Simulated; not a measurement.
Consider the substitution at a C–O bond: trimethyl borate + `C[O][SnH]([SH])[Cl]` → `C[O][SnH]([Cl])[S]C` + `COB(O)OC`.

Computed with an electronic-structure code on PBE0-D4/def2-TZVP structures; ΔE is electronic, products minus reactants. CBS: MP2 limit from def2 TZ/QZ plus the TZ coupled-cluster correction, frozen cores. def2 core potentials past Kr. For Sn outer-core shells are correlated without core-valence functions, which leaves a few kJ/mol of doubt a bond. One conformer a species, not always the lowest.

```json
{"species": "`COB(OC)OC`", "SCS-MP2/def2-TZVPP energy (Eh)": "-369.71685"}
{"species": "`C[O][SnH]([SH])[Cl]`", "SCS-MP2/def2-TZVPP energy (Eh)": "-1187.23996"}
{"species": "`C[O][SnH]([Cl])[S]C`", "SCS-MP2/def2-TZVPP energy (Eh)": "-1226.45708"}
{"species": "`COB(O)OC`", "SCS-MP2/def2-TZVPP energy (Eh)": "-330.51375"}
```

Question: Work out ΔE.

Answer: ΔE = (-1226.45708) + (-330.51375) − (-369.71685) − (-1187.23996) = -0.01402 Eh = -0.38 eV. CCSD(T)/CBS gives -0.42 eV.

Largest T1 diagnostic among the species: 0.013.

In def2-TZVPP, CCSD(T) changes the Hartree–Fock value by −0.11 eV (the triples alone add −0.02 eV) and MP2 changes it by −0.18 eV.

Wall-clock times of runs on species here: PBE0-D4/def2-TZVP vibrational analysis (3 runs), 1.9 to 3.2 min each. They ran on 2 to 4 threads of AMD EPYC 7R13 or Intel Xeon 6975P-C (where recorded), plus one NVIDIA H100 GPU for one of the runs. Some shared hosts and GPUs; development build.
